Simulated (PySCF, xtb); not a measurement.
C8H9, SMILES [c]1cc(ccc1C)C (connectivity only; charge and spin as stated), charge +1, multiplicity 1.

GFN2-xTB in xtb at its own geometry gives an orbital gap of 1.58 eV.

Geometry optimised at PBE0-D3(BJ)/def2-SVP. The multiplicity is an assumed one; other spin states were not compared. The isomer is the one that the SMILES or the coordinates give; other isomers of the formula were not compared.

What does PySCF with M06-2X/def2-SVP give? (The exact figures need the calculation; the answer reports its results.)

gap 5.83 eV (levels -13.51 and -7.69 eV).
